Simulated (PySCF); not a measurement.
**Radial density of Ds⁷⁷⁺ (darmstadtium, charge +77)**

UHF, [Ar] 3d10 4s2 4p3, high-spin 4S determinant. Calculation: PySCF 2.14, in an uncontracted even-tempered set (17 s from 15 bohr⁻², ratio 2.5; 11 p from 20 bohr⁻², ratio 2.5; 7 d from 36 bohr⁻², ratio 2.5; 4 f from 91 bohr⁻², ratio 2.7; 4 g from 140 bohr⁻², ratio 2.7); the non-relativistic Hamiltonian (point nucleus).

```tsv
r (bohr)	4πr²ρ (e/bohr)	4πr²(ρα − ρβ)
0.000217	0.5452	0.0000
0.000365	1.493	0.0000
0.000613	3.999	0.0001
0.00103	10.32	0.0003
0.00174	25.01	0.0017
0.00292	54.59	0.0106
0.00491	100.1	0.0646
0.00826	139.2	0.3482
0.0139	137.9	1.4230
0.0234	147.1	3.3919
0.0393	203.1	2.0167
0.0661	165.5	1.3528
0.111	181.6	5.7961
0.187	56.30	5.7786
0.315	21.42	12.3183
0.529	0.2178	0.0784
```

A non-relativistic calculation at this Z misses sizeable relativistic shifts. Spin-orbit coupling, which splits the p, d and f shells strongly at this Z, is absent. Spin-orbit coupling is strong in this species (close to jj coupling), so the high-spin LS determinant is a model state, not a physical level.
